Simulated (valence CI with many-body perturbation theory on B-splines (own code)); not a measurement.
# Rn73+: calculated level list

Level of theory: relativistic CI+MBPT: three valence electrons over a frozen Dirac-Fock core [Ne], radial functions for each j: 11 s, 11 p, 9 d, 7 f, 5 g, 2 h, 1 i, with the one-electron correlation potential Σ1, the two-electron term Σ2, the three-electron term Σ3, Breit, model QED; selected CI, second order for the rest (own B-spline code, finite nucleus).

No measured spectrum was set against this ion. As an estimate, large intervals hold to a few tenths of a per cent, small ones and those within an open d or f shell to about a per cent.

Levels 46 to 70 of 70, with energies above the lowest level, (3s^2 3p1/2) J=1/2. "Leading %" is the weight of the configuration and term that name the level; weights of strongly mixed levels are sums over their largest components and can fall short. In the jj column 3d3/2^4 stands for four electrons in 3d with j = 3/2.

```csv
No.,Configuration,Term,J,E (eV),Leading %,Leading jj,g
46,3p2 3d,2D,3/2,2212.1,28,3p1/2 3p3/2 3d3/2 (70 %),0.996
47,3p2 3d,2D,5/2,2213.7,27,3p1/2 3p3/2 3d3/2 (82 %),1.107
48,3p2 3d,4P,1/2,2218.4,29,3p1/2 3p3/2 3d3/2 (82 %),1.688
49,3s 3d2,4F,3/2,2241.7,57,3s 3d3/2^2 (69 %),0.665
50,3s 3d2,4F,5/2,2259.6,35,3s 3d3/2^2 (72 %),1.059
51,3s 3d2,4P,1/2,2282.4,48,3s 3d3/2^2 (81 %),2.128
52,3p2 3d,4D,7/2,2340.6,48,3p1/2 3p3/2 3d5/2 (97 %),1.291
53,3p2 3d,2G,9/2,2348.4,58,3p1/2 3p3/2 3d5/2 (88 %),1.164
54,3p2 3d,2P,3/2,2354.4,51,3p1/2 3p3/2 3d5/2 (94 %),1.316
55,3p2 3d,2D,5/2,2358.6,45,3p1/2 3p3/2 3d5/2 (88 %),1.109
56,3p2 3d,2F,7/2,2371.6,43,3p1/2 3p3/2 3d5/2 (69 %),1.140
57,3p2 3d,4P,5/2,2375.3,44,3p1/2 3p3/2 3d5/2 (93 %),1.263
58,3p2 3d,2P,1/2,2387.4,42,3p1/2 3p3/2 3d5/2 (81 %),1.231
59,3p2 3d,2D,3/2,2392.9,56,3p1/2 3p3/2 3d5/2 (90 %),0.950
60,3s 3d2,4F,5/2,2400.1,52,3s 3d3/2 3d5/2 (97 %),1.147
61,3s 3d2,4F,7/2,2402.7,65,3s 3d3/2 3d5/2 (73 %),1.160
62,3s 3d2,4P,3/2,2408.3,82,3s 3d3/2 3d5/2 (99 %),1.519
63,3p 3d2,4G°,5/2,2421.0,51,3p1/2 3d3/2^2 (100 %),0.737
64,3s 3d2,2G,9/2,2421.3,61,3s 3d3/2 3d5/2 (87 %),1.165
65,3s 3d2,2G,7/2,2429.5,69,3s 3d3/2 3d5/2 (92 %),0.958
66,3s 3d2,2F,5/2,2429.6,46,3s 3d3/2 3d5/2 (82 %),1.122
67,3s 3d2,2P,3/2,2437.6,38,3s 3d3/2 3d5/2 (82 %),1.082
68,3s 3d2,2P,1/2,2448.5,53,3s 3d3/2 3d5/2 (78 %),1.235
69,3p 3d2,2P°,1/2,2474.5,47,3p1/2 3d3/2^2 (99 %),0.638
70,3p 3d2,2D°,3/2,2474.6,42,3p1/2 3d3/2^2 (99 %),0.780
```

Cost: the run behind this took 94 s of wall time on one thread of Arm Neoverse V1. The host was shared with other jobs, which can slow a run.
